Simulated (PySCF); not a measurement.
Method: PBE-D3(BJ)/def2-TZVP // PBE-D3(BJ)/def2-SVP in PySCF. All species are isolated molecules in the gas phase. 

Reference species (SMILES): `[CH3][Ge]1([CH3])[CH]=c2ccccc2=[CH]1` (neutral, multiplicity 1).

```json
{
  "HOMO": "-4.64 eV",
  "HOMO–LUMO gap": "1.64 eV",
  "adiabatic ionisation energy (no zero-point term)": "6.85 eV",
  "hole reorganisation energy (four-point)": "0.229 eV"
}
```

Changed species: `c1cc2=CC(=O)C=c2cc1` (E = C(=O); the reference has E = [Ge](C)(C)).

### Question
Predict the effect on the HOMO, HOMO–LUMO gap, adiabatic ionisation energy (no zero-point term) and hole reorganisation energy (four-point).

### Answer
the HOMO decreases by 0.53 eV, to -5.17 eV; the HOMO–LUMO gap decreases by 0.83 eV, to 0.81 eV; the adiabatic ionisation energy (no zero-point term) rises by 0.75 eV, to 7.60 eV; the hole reorganisation energy (four-point) drops by 0.057 eV, to 0.172 eV.
